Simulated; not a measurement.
Am0.25+, configuration [Rn] 5f(up 3.5, down 3.5) 7s(up 1, down 0.75) (fractional occupations, a model configuration). Calculated with a radial shooting solver on a logarithmic mesh with Libxc functionals: scalar-relativistic Kohn-Sham, PBEsol, spin-polarised, spherical densities, point nucleus.

Radial electron density D(r) = 4 pi r^2 rho(r):

```
   r/bohr * D(r) (the largest magnitude, 189, reaches the edge; | marks zero)
 0.001382 |          *
 0.001622 |             *
 0.001903 |               *
 0.002233 |                  *
 0.002621 |                      *
 0.003076 |                         *
 0.003609 |                            *
 0.004236 |                                *
 0.004971 |                                   *
 0.005833 |                                     *
   0.0069 |                                       *
 0.008097 |                                       *
 0.009502 |                                       *
  0.01115 |                                     *
  0.01309 |                                    *
  0.01536 |                                  *
  0.01802 |                                   *
  0.02115 |                                     *
  0.02482 |                                         *
  0.02912 |                                               *
  0.03418 |                                                    *
  0.04011 |                                                      *
  0.04707 |                                                    *
  0.05523 |                                                *
  0.06481 |                                           *
  0.07606 |                                           *
  0.08926 |                                               *
   0.1047 |                                                   *
   0.1229 |                                                   *
   0.1442 |                                             *
   0.1693 |                                    *
   0.1986 |                                *
   0.2331 |                                   *
   0.2736 |                                      *
    0.321 |                                   *
   0.3767 |                          *
   0.4421 |                 *
   0.5188 |             *
   0.6088 |            *
   0.7145 |           *
   0.8384 |        *
   0.9839 |      *
    1.164 |    *
    1.366 |   *
    1.603 |  *
    1.881 | *
    2.207 |*
     2.59 |*
     3.04 *
    3.567 *
    4.186 *
    4.912 *
    5.765 *
    6.765 *
    7.939 *
    9.316 *
    10.93 *
    12.83 *
```

D(r) has 4 maxima, at r = 0.00803, 0.0404, 0.113, 0.278 bohr, and minima at 0.0164, 0.0713, 0.199 bohr, inside which lie 1.83, 10.80, 30.14 electrons.

The calculation behind this took 0.53 s (wall time) on one thread (processor not recorded).
